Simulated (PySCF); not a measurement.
This PySCF input asks for the NMR shieldings of `[C@H](C)(BN)[CH2][AlH2-][NH3+]`, C$_{3}$H$_{14}$AlBN$_{2}$; the geometry comes from GFN2-xTB.

```python
import basis_set_exchange as bse
import numpy as np
from pyscf import gto, dft
from pyscf.prop import nmr

atoms = """
C    -1.398622   -0.586105    1.792233
C    -1.153915   -1.182882    0.404650
B    -1.723856   -0.351316   -0.807928
N    -1.470282    1.033456   -0.777104
C     0.370671   -1.104943    0.093315
Al    0.811334    0.807106   -0.435271
N     2.864219    0.687290   -0.150779
H    -2.464171   -0.482062    1.997738
H    -0.962984   -1.218867    2.564619
H    -0.922593    0.392801    1.862812
H    -1.486686   -2.229240    0.424513
H    -2.145106   -0.832770   -1.790707
H    -1.405851    1.515689    0.107437
H    -1.761210    1.651435   -1.519805
H     0.551187   -1.730334   -0.799566
H     0.902650   -1.631405    0.902010
H     0.725135    2.024975    0.590957
H     1.020447    1.146168   -1.965559
H     3.309645   -0.012075   -0.736542
H     3.211855    1.600947   -0.420089
H     3.119212    0.519072    0.817298
"""
names = dict.fromkeys(["C", "B", "N", "Al", "H"], "pcSseg-1")
basis = {el: gto.basis.parse(bse.get_basis(n, elements=[el], fmt="nwchem")) for el, n in names.items()}
mol = gto.M(atom=atoms, basis=basis, charge=0, verbose=0)
mf = dft.RKS(mol, xc="PBE0")
mf.grids.level = 2
mf.grids.alignment = dft.numint.BLKSIZE   # the property module wants whole blocks of grid points
mf.conv_tol = 1e-9
mf.kernel()

calc = nmr.RKS(mf)   # GIAO
C = mf.mo_coeff
Co = C[:, mf.mo_occ > 0]
resp = mf.gen_response(singlet=True, hermi=2)
def vind(x):   # induced exchange potential for any number of trial vectors
    d = np.einsum("pi,xij,qj->xpq", C, 2 * x.reshape(-1, C.shape[1], Co.shape[1]), Co, optimize=True)
    return np.einsum("xpq,pi,qj->xij", resp(d - d.transpose(0, 2, 1)), C, Co, optimize=True).ravel()
mo1, _ = nmr.rhf.solve_mo1(calc, with_cphf=vind)
sigma = calc.kernel(mo1)
for i, s in enumerate(sigma):   # ppm
    print("%2d %-2s %9.2f" % (i, mol.atom_pure_symbol(i), np.trace(s) / 3))
```

Task: What are the results?

Result: 
```
 0 C     165.16
 1 C     161.80
 2 B      49.21
 3 N     169.58
 4 C     172.76
 5 Al    482.84
 6 N     225.10
 7 H      30.65
 8 H      30.53
 9 H      30.41
10 H      29.76
11 H      25.95
12 H      26.84
13 H      27.96
14 H      31.07
15 H      31.45
16 H      27.67
17 H      27.98
18 H      30.07
19 H      29.94
20 H      30.07
```

These numbers come from an equivalent density-fitted implementation of the same equations, which agrees with the script to about 0.01 ppm for H and up to a few tenths of a ppm for heavy atoms, so last digits may differ.

Size and cost of the density-fitted run: 196 basis functions, 29 s wall time on 1 thread of an Arm Neoverse V2, shared host; peak memory 0.87 GiB.
